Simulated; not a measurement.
All-electron atom: the hafnium ion Hf5+ in [Xe] 4f(5/2: 6, 7/2: 6) 6s1 (not the ground configuration). Calculated with a radial shooting solver on a logarithmic mesh with Libxc functionals: Dirac Kohn-Sham, PBE, spin-unpolarised, spherical densities, finite nucleus; Fermi nuclear charge, rms radius 5.347 fm.

Unscreened Slater integrals over Kohn-Sham orbitals (cm^-1). Large and small components are both included.

| integral | value |
|---|---|
| F0(6s1/2,6s1/2) | 83557 |
| F0(6s1/2,4f7/2) | 108950 |
| G3(6s1/2,4f7/2) | 4800.2 |
| F0(6s1/2,4f5/2) | 109060 |
| G3(6s1/2,4f5/2) | 4732.9 |
| F0(6s1/2,5p3/2) | 100390 |
| G1(6s1/2,5p3/2) | 10272 |
| F0(4f7/2,4f7/2) | 322140 |
| F2(4f7/2,4f7/2) | 156270 |
| F4(4f7/2,4f7/2) | 98686 |
| F6(4f7/2,4f7/2) | 71182 |
| F0(4f7/2,4f5/2) | 324210 |
| F2(4f7/2,4f5/2) | 157270 |
| F4(4f7/2,4f5/2) | 99325 |
| G2(4f7/2,4f5/2) | 156710 |
| G4(4f7/2,4f5/2) | 98988 |
| G6(4f7/2,4f5/2) | 71406 |
| F0(4f7/2,5p3/2) | 191260 |
| F2(4f7/2,5p3/2) | 62118 |
| G2(4f7/2,5p3/2) | 26811 |
| G4(4f7/2,5p3/2) | 21935 |
| F0(4f5/2,4f5/2) | 326320 |
| F2(4f5/2,4f5/2) | 158320 |
| F4(4f5/2,4f5/2) | 99996 |
| F0(4f5/2,5p3/2) | 191670 |
| F2(4f5/2,5p3/2) | 61536 |
| G2(4f5/2,5p3/2) | 26094 |
| G4(4f5/2,5p3/2) | 21436 |
| F0(5p3/2,5p3/2) | 157190 |
| F2(5p3/2,5p3/2) | 85433 |

Timing: the run behind this took 0.16 s (wall time) on one thread (processor not recorded).
